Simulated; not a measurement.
Process, species as SMILES: C/[C-]=C/Cl -> Cl/[C-]=C/C

Wanted: isomerisation energy (electronic), in kcal/mol. Terms: no dispersion term unless named; non-relativistic; no spin-orbit coupling; 6-31G* and kin with 6d, 5d where marked; valence correlation only. CBS(X,Y): correlation extrapolated as X^-3; Hartree-Fock from the larger set. The bracket is a focal-point correction in the basis named. First-principles rows: single points at B3LYP-D3(BJ) geometries. Anions need diffuse functions, which STO-3G, LANL2DZ, def2-SVP, cc-pVDZ and Pople sets without + lack.

```
species      coefficient  E at B3LYP/6-31G*, Eh  E at B3LYP/def2-TZVPD, Eh
-----------  -----------  ------------------------------  ----------------------------------
C/[C-]=C/Cl           -1                      -576.84888                          -576.95207
C/C=[C-]/Cl           +1                      -576.86375                          -576.96361
```

Coupled cluster is a level with limits of its own, used here on species with T1 under 0.025 (0.045 for open shells) and stable references: RI-MP2/CBS(aug-cc-pV(T+d)Z,aug-cc-pV(Q+d)Z)+[CCSD(T)-MP2]/aug-cc-pV(T+d)Z. Value to compare with, RI-MP2/CBS(aug-cc-pV(T+d)Z,aug-cc-pV(Q+d)Z)+[CCSD(T)-MP2]/aug-cc-pV(T+d)Z: -8.8 kcal/mol. 1 Eh = 627.5095 kcal/mol.

Q: Work the quantity out at each level, and compare with RI-MP2/CBS(aug-cc-pV(T+d)Z,aug-cc-pV(Q+d)Z)+[CCSD(T)-MP2]/aug-cc-pV(T+d)Z.

A: 
- B3LYP/6-31G*: the sum of coefficient times E is -0.01487 Eh, or -9.33 kcal/mol. Result: -9.3 kcal/mol. Its difference against RI-MP2/CBS(aug-cc-pV(T+d)Z,aug-cc-pV(Q+d)Z)+[CCSD(T)-MP2]/aug-cc-pV(T+d)Z is -0.5 kcal/mol.
- B3LYP/def2-TZVPD: the sum of coefficient times E is -0.01154 Eh, or -7.24 kcal/mol. Result: -7.2 kcal/mol. Its difference against RI-MP2/CBS(aug-cc-pV(T+d)Z,aug-cc-pV(Q+d)Z)+[CCSD(T)-MP2]/aug-cc-pV(T+d)Z is 1.6 kcal/mol.
